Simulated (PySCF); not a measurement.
NP, charge +1, doublet (typed; the unrestricted solution is spin-contaminated), geometry from GFN2-xTB (a state made from the parent by changing its charge; the spin is typed, not shown lowest).

PySCF was given this input:
```python
from pyscf import gto, scf, solvent

mol = gto.M(
    atom='''
N    -0.00000000   -0.00000000   -0.98877073
P     0.00000000    0.00000000    0.46142634
''',
    basis='aug-cc-pvdz',
    charge=1,
    spin=1,
    verbose=3,
)

mf = scf.UHF(mol)
mf = mf.PCM()
mf.with_solvent.method = 'IEF-PCM'
mf.with_solvent.eps = 19.264
mf.kernel()
```

Question: What is the computed nuclear repulsion energy (PySCF with HF/aug-cc-pVDZ, IEF-PCM(2-propanol))?

Answer: 38.3145 Eh

Question: Predict the total energy from HF/aug-cc-pVDZ, IEF-PCM(2-propanol).

Answer: -394.8798 Eh

Question: Give the Mulliken (on the basis functions themselves) charges in atom order at the level HF/aug-cc-pVDZ, IEF-PCM(2-propanol).

Answer: N1 -0.10, P2 1.10

Question: Give the HOMO energy at the level HF/aug-cc-pVDZ, IEF-PCM(2-propanol).

Answer: -14.65 eV

Question: Estimate the number of basis functions that HF/aug-cc-pVDZ, IEF-PCM(2-propanol) returns for this input.

Answer: 50

These values belong to the state on which the SCF converged, which isn't shown to be the lowest.
